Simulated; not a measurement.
Results of a calculation; reference values are marked as such.
The americium ion Am29+, configuration [Kr] 4d10 4f14 5s2 5p4 (the NIST ground configuration). Code: a radial shooting solver on a logarithmic mesh with Libxc functionals. Model: scalar-relativistic Kohn-Sham, LDA (Slater exchange, VWN5 correlation), spin-polarised, spherical densities, finite nucleus; open shells are filled with parallel spins first (spin-orbit coupling, left out, can overturn this in heavy ions); Fermi nuclear charge, rms radius 5.9048 fm.

Radial electron density D(r) = 4 pi r^2 rho(r):

```
   r/bohr * D(r) (the largest magnitude, 188, reaches the edge; | marks zero)
 0.001319 |          *
 0.001717 |              *
 0.002218 |                  *
 0.002888 |                        *
 0.003761 |                             *
 0.004858 |                                   *
 0.006326 |                                      *
 0.008237 |                                        *
  0.01064 |                                      *
  0.01385 |                                   *
  0.01804 |                                   *
   0.0233 |                                        *
  0.03035 |                                                 *
   0.0392 |                                                      *
  0.05104 |                                                  *
  0.06646 |                                           *
  0.08585 |                                             *
   0.1118 |                                                    *
   0.1456 |                                            *
    0.188 |                                *
   0.2448 |                                   *
   0.3188 |                                  *
   0.4118 |                    *
   0.5363 |         *
   0.6927 |    *
    0.902 |*
    1.175 *
    1.517 *
```

D(r) has 4 maxima, at r = 0.00804, 0.0402, 0.115, 0.278 bohr, and minima at 0.0164, 0.0714, 0.202 bohr, inside which lie 1.83, 10.76, 30.36 electrons.

The run behind this took 0.23 s of wall time on one thread (processor not recorded).
